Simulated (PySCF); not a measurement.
# Electron correlation in Np⁷⁵⁺ (neptunium, charge +75)

Starting occupation: [Ar]. Calculation: PySCF 2.14, in an even-tempered Gaussian basis (17 s from 10 bohr⁻², ratio 2.6; 15 p from 13 bohr⁻², ratio 2.6; 5 d from 14 bohr⁻², ratio 2.8; 3 f from 200 bohr⁻², ratio 2.8); X2C-1e with screened-nucleus spin-orbit coupling, Gaussian nucleus. Frozen: [Ne]; 8 electrons correlated; the 60 highest virtual spinors left out.

MP2 pair energies summed by pair of shells (mhartree):

```tsv
pair	energy	share (%)
3p3/2-3p3/2	-211.27	45.4
3p1/2-3p3/2	-155.95	33.5
3p1/2-3p1/2	-38.46	8.3
3p3/2-3s1/2	-27.67	6.0
3p1/2-3s1/2	-16.54	3.6
3s1/2-3s1/2	-15.08	3.2
```

Total MP2 correlation energy: -464.96 mhartree.

The virtual space was cut to 54 spinors, which keep -448.66 of the -464.96 mhartree of MP2 correlation.

```json
{"level": "CCSD", "correlation energy (mhartree)": "-481.70"}
{"level": "(T)", "correlation energy (mhartree)": "-0.87"}
{"level": "CCSD(T)", "correlation energy (mhartree)": "-482.57"}
```

Diagnostics: T1 = 9.3e-05, largest double amplitude 0.027.

Cost of the coupled-cluster step: of the order of 15 core-seconds, for 8 occupied and 54 virtual spinors.

The coupled-cluster values are those of the cut space; adding the MP2 remainder, -16.30 mhartree, estimates the full space.

At this charge the one-electron X2C treatment keeps the bare 1/r₁₂, with no two-electron picture change or Breit term. The effect here is smaller than on the frozen 1s shell.
